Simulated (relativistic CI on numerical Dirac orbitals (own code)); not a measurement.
Radial Dirac CI calculation of Ba.

Command:

```sh
python run_levels.py task.json out
```

Input:

```
atom Ba  Z=56  charge=0  electrons=56
nucleus A=138  rms_radius_fm=4.8378
hamiltonian dirac-coulomb  breit=off  qed=on  c_scale=1
orbitals kli  potential=per-configuration
slater_scale 0.6
correlation none
mixing on
grid step=0.0125 r_max=259.4
scf mixing=0.4 start=previous max_iterations=150 tolerance=2e-08 node_fill=0.05
configurations
  [Xe] 6s2
  [Xe] 6s 6p
end
```

Output:

```
SCF 1: [Xe] 6s2
 iter      energy (Ha)   residual   last orbital (Ha)
    1     -8130.798298   1.40e+00     -0.11135
    2     -8135.484969   1.77e-01     -0.18049
    3     -8135.605106   4.64e-02     -0.17347
    4     -8135.622628   1.64e-02     -0.16503
    5     -8135.624985   4.37e-03     -0.16145
    6     -8135.625246   1.82e-04     -0.16232
    7     -8135.625304   2.92e-04     -0.16234
    8     -8135.625289   1.05e-05     -0.16232
    9     -8135.625287   3.87e-06     -0.16233
   10     -8135.625287   6.32e-07     -0.16233
   11     -8135.625287   8.95e-08     -0.16233
   12     -8135.625287   5.35e-10     -0.16233
SCF 2: [Xe] 6s 6p
 iter      energy (Ha)   residual   last orbital (Ha)
    1     -8135.574453   3.31e-02     -0.09776
    2     -8135.576383   1.28e-02     -0.10319
    3     -8135.576832   1.02e-03     -0.10781
    4     -8135.576783   2.48e-04     -0.10884
    5     -8135.576797   8.69e-05     -0.10893
    6     -8135.576800   3.54e-05     -0.10899
    7     -8135.576799   1.38e-06     -0.10897
    8     -8135.576799   5.13e-07     -0.10897
    9     -8135.576799   9.44e-08     -0.10897
   10     -8135.576799   6.31e-09     -0.10897
orbital energies (Ha): 4p1/2 -7.0408  4p3/2 -6.4823  4d3/2 -3.3568  4d5/2 -3.2621  5s -1.2492  5p1/2 -0.7583  5p3/2 -0.6843  6s -0.1623
configuration averages (Ha): Dirac-Coulomb, Breit, QED
  6s2                          -8135.625287    0.000000    4.362821
  6s 6p                        -8135.576799    0.000000    4.362701
levels: no., configuration, term, J, E (cm-1), weight
   1 6s2                    1S   0                0.0  1.00
   2 6s 6p                  3P*  0             7953.6  1.00
   3 6s 6p                  3P*  1             8271.9  1.00
   4 6s 6p                  3P*  2             8927.7  1.00
   5 6s 6p                  1P*  1            16659.5  1.00
lowest total energy -8131.262467 Ha
end: converged
```

Against the reference input this run has: Breit term off, start potential previous, Slater scale 0.6. The reference run ends at -8124.716126 Ha with Breit and QED terms.

With so few configurations and no correlation, terms lie too far apart (by 10 to 50 % or more near neutrality), their order can be wrong, and levels of other configurations are missing.
